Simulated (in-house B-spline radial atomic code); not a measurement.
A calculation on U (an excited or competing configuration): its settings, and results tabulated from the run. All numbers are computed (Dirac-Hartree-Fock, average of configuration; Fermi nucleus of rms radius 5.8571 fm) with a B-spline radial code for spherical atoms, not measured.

Command:
```bash
python run_scf.py task.json out
```
Settings (nuclear radius in fm, mass in u):
```
Z                92
configuration    [Rn] 5f3 7s2 8g1
hamiltonian      dirac
method           hf
spin_polarised   False
nucleus          fermi
rms_radius       5.8571
atomic_mass      238.05079
speed_of_light   137.035999084
```

Output (hartree, bohr):
```
 radial grid: 93 intervals, B-splines of order 8, outer radius 245.7 bohr

 iter        energy (Eh)    residual
    1      -28045.933229    1.75e+00
    2      -28050.668029    1.87e-01
    3      -28051.871372    5.92e-02
    4      -28052.011422    2.55e-02
    5      -28052.037348    7.41e-03
    6      -28052.039933    2.45e-03
    7      -28052.040172    7.35e-04
    8      -28052.040217    4.14e-04
    9      -28052.040226    4.54e-05
   10      -28052.040226    5.59e-06
   11      -28052.040226    1.49e-06
   12      -28052.040226    4.81e-08

 total energy                    -28052.04023
 kinetic                           34281.3265
 electron-nucleus                 -72313.2865
 electron-electron                  9979.9198

 first-order corrections (not in the total)
   Gaunt                            42.0207
   retardation                      -4.4306
   frequency dependence             -1.0038
   self-energy                      33.8779
   Uehling                          -8.4398
   Wichmann-Kroll                    0.4496
   recoil                            0.0368

 orbital      occ     eigenvalue          <r>       <r^2>       <1/r>       r_max    small
 1s1/2      2.000     -4279.3476    0.0136583 0.000262032     122.409    0.008132  1.27e-01
 2s1/2      2.000      -806.3934    0.0565289  0.00385773     30.9591     0.04855  3.00e-02
 2p1/2      2.000      -776.6315    0.0458333  0.00266435     30.8798      0.0347  3.01e-02
 2p3/2      4.000      -635.8276     0.056021  0.00382629      22.776     0.04359  2.55e-02
 3s1/2      2.000      -206.8600     0.147047   0.0249107     11.2781      0.1369  1.03e-02
 3p1/2      2.000      -193.3554     0.138283   0.0224246     11.1748      0.1269  1.03e-02
 3p3/2      4.000      -160.5780     0.156544   0.0285135     9.04178      0.1444  8.92e-03
 3d3/2      4.000      -139.2739     0.135209   0.0214623     8.92454      0.1113  8.77e-03
 3d5/2      6.000      -132.6741     0.140611   0.0230845     8.49276       0.116  8.43e-03
 4s1/2      2.000       -54.5779     0.319832    0.115555     4.82008       0.305  3.72e-03
 4p1/2      2.000       -48.4490     0.318406    0.115446     4.70904      0.3012  3.62e-03
 4p3/2      4.000       -39.7963     0.353442    0.141931     4.00032      0.3346  3.14e-03
 4d3/2      4.000       -29.9883     0.350571    0.141617      3.8135      0.3229  2.92e-03
 4d5/2      6.000       -28.3852     0.361282    0.150164     3.66284      0.3327  2.79e-03
 5s1/2      2.000       -12.8511     0.671962    0.504248     2.11073      0.6364  1.16e-03
 5p1/2      2.000       -10.3822     0.699703    0.549289     2.00085      0.6552  1.07e-03
 5p3/2      4.000        -8.3477     0.774805    0.673178     1.74485      0.7237  9.04e-04
 4f5/2      6.000       -15.4594     0.351402    0.144487     3.38299      0.2841  2.43e-03
 4f7/2      8.000       -15.0472     0.356707    0.148728     3.32651      0.2884  2.38e-03
 5d3/2      4.000        -4.6064     0.870418    0.860329     1.52164      0.7835  7.15e-04
 5d5/2      6.000        -4.2970     0.898217    0.915863     1.46487      0.8073  6.75e-04
 6s1/2      2.000        -2.3961       1.4916     2.48426    0.887928       1.365  2.77e-04
 6p1/2      2.000        -1.5933      1.65389     3.07216    0.794234       1.484  2.27e-04
 6p3/2      4.000        -1.2308      1.87933     3.97213    0.684025       1.668  1.75e-04
 5f5/2      1.286        -0.6039      1.39875     2.38286    0.945204        1.05  3.04e-04
 5f7/2      1.714        -0.5764      1.43381     2.51048     0.92263       1.069  2.91e-04
 7s1/2      2.000        -0.4023      3.87416     16.7707    0.322146       3.426  3.96e-05
 8g7/2      0.444        -0.0078      85.9807     8348.73   0.0156342       97.68  2.08e-07
 8g9/2      0.556        -0.0078      85.9805      8348.7   0.0156343       97.68  2.08e-07
```

Run time, properties included: 9.8 s on 1 thread of Arm Neoverse V2, on a shared host.

For the Dirac Hamiltonian the kinetic term is c α·p + (β - 1)c².

8g7/2 reaches the box edge.

8g9/2 reaches the box edge.
